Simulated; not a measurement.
Results of a calculation; reference values are marked as such.
Polarisability of the radon ion Rn+, [Hg] 6p5, at imaginary frequency. Code: a radial shooting solver on a logarithmic mesh with Libxc functionals. Model: non-relativistic Kohn-Sham, PBE, spin-polarised, spherical densities, point nucleus; open shells are filled with parallel spins first (spin-orbit coupling, left out, can overturn this in heavy ions); relativity is left out, which matters for an element this heavy. Response by self-consistent Sternheimer equations with the Hartree and adiabatic LDA kernel.

w (hartree),alpha1(iw) (bohr^3)
0.00266,23.73
0.0143,23.71
0.0360,23.61
0.0697,23.31
0.118,22.58
0.186,21.10
0.280,18.60
0.413,15.06
0.605,11.01
0.892,7.266
1.35,4.392
2.12,2.448
3.59,1.198
6.94,0.4474
17.5,0.1052

Static values: alpha1 = 23.73 bohr^3 (3.516 angstrom^3; uncoupled 41.05). C6 = 245.8, triple-dipole C9 = 4159 atomic units. One-pole (London) frequency 4 C6 / (3 alpha1^2) = 0.582 hartree, against 0.572 for minus the highest occupied eigenvalue.

Run time: the calculation behind this took 2.3 s of wall time on one thread (processor not recorded).
